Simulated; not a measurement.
Q: Successive ionisation energies (eV) of one element, from differences of total energies of ions in their ground configurations, starting at charge 66: 7800.9, 7968.9, 8137.6, 8306.5, 8527.8, 8702.7, 8878.3, 9054.4, 9230.8, 9714.7, 9862.9, 10008.0, 10204.6, 10355.3, 10502.7, 10809.5, 10965.7, 25396, 25791, 26174, 26707, 27110. Method: non-relativistic Kohn-Sham, TPSS, spin-polarised, spherical densities, point nucleus; open shells are filled with parallel spins first (spin-orbit coupling, left out, can overturn this in heavy ions); meta-GGA in the generalised Kohn-Sham scheme; relativity is left out, which matters for an element this heavy; computed with a radial shooting solver on a logarithmic mesh with Libxc functionals. Which element is it?

A: Neptunium (Z = 93). The first species listed is Np66+ in [Ar] 3d9, the last Np87+ in [He] 2s2 2p2.

Time and hardware: 23 timed runs behind this needed 0.05 to 0.11 s of wall time each (median 0.09 s), on one thread (processor not recorded).
